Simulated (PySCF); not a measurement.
# Löwdin shares of the frontier orbitals

C2H8O2SSi2.
Numbering: `[OH:1][SiH:2]([OH:3])[S:4][SiH:5]1[CH2:6][CH2:7]1` (hydrogens: H8 on O1; H9 on Si2; H10 on O3; H11 on Si5; H12, H13 on C6; H14, H15 on C7)

Structure used (GFN2-xTB), in Å, numbered top down from 1:
```xyz
15
C2H8O2SSi2 angstrom
O      3.5084   -0.8562    0.5795
Si     2.3034   -0.2520   -0.3150
O      2.0604    1.2836    0.1138
S      0.5477   -1.4494    0.0367
Si    -0.9781   -0.0068   -0.3681
C     -2.6849   -0.4153    0.2902
C     -1.9539    0.6911    1.0790
H      3.6289   -1.7975    0.6656
H      2.5773   -0.2018   -1.7349
H      2.2581    1.5817    0.9984
H     -0.7659    0.7476   -1.5840
H     -3.5571   -0.0973   -0.2606
H     -2.8661   -1.3357    0.8250
H     -1.6907    0.4394    2.0972
H     -2.3920    1.6765    1.0156
```

Computed with TDDFT CAM-B3LYP/def2-SVPD, vertical, gas phase, core orbitals frozen in the response (PySCF).

Kohn–Sham orbitals with the atoms that hold most of them (Löwdin shares over 4%, at most four atoms; ? is withheld):

| orbital | ε (eV) | atoms |
| --- | --- | --- |
| LUMO+2 | 1.32 | Si5 29%, S4 23%, C6 11%, H11 9% |
| LUMO+1 | 0.97 | O3 25%, H10 15%, Si2 14%, S4 13% |
| LUMO | ? | S4 30%, O1 20%, Si2 17%, H8 13% |
| HOMO | -7.87 | ? |
| HOMO-1 | -9.09 | ? |
| HOMO-2 | -9.94 | S4 26%, C7 22%, C6 15%, Si5 10% |
| HOMO-3 | -10.03 | S4 40%, O3 12%, C6 12%, Si5 9% |

Which atoms hold the HOMO, and with what shares?

C7 (bonded to C, Si and 2 H) 24%; Si5 (bonded to 2 C, S and H) 22%; S4 (bonded to 2 Si) 21%; C6 (bonded to C, Si and 2 H) 18%. By element: carbon 42%, silicon 22% or more, sulfur 21%.

Give the leading atoms of the HOMO-1.

S4 (bonded to 2 Si) 51%; Si5 (bonded to 2 C, S and H) 13%; C6 (bonded to C, Si and 2 H) 13%; Si2 (bonded to 2 O, S and H) 8%. By element: sulfur 51%, silicon 21%, carbon 13% or more.

What is the LUMO energy, and the HOMO–LUMO gap?

ε(LUMO) = 0.50 eV; the gap is 8.37 eV (0.3077 hartree).

How does S1 compare with the orbital gap of 8.37 eV?

S1 is at 5.59 eV (f = 0.0055), 2.79 eV below the gap, made of HOMO→LUMO (60%), HOMO→LUMO+6 (11%), HOMO→LUMO+1 (9%). 

Next come S2 at 6.13 eV (f 0.058), HOMO→LUMO+2 (58%), HOMO→LUMO+1 (19%), HOMO→LUMO+4 (11%); S3 at 6.36 eV (f 0.016), HOMO→LUMO+1 (43%), HOMO→LUMO+2 (20%), HOMO→LUMO+3 (16%); S4 at 6.53 eV (f 0.052), HOMO→LUMO+4 (51%), HOMO-1→LUMO (11%), HOMO→LUMO+2 (9%); S5 at 6.60 eV (f 0.020), HOMO-1→LUMO (36%), HOMO→LUMO+3 (18%), HOMO→LUMO+4 (12%).

Löwdin shares depend on the basis, the more so with diffuse functions.

One conformer stands for the species.

Timing: the TDDFT CAM-B3LYP/def2-SVPD run behind this (15 atoms in its input) took 55 s of wall time on one thread of Arm Neoverse V1, with a peak memory of 1 GiB. The host was shared with other jobs.
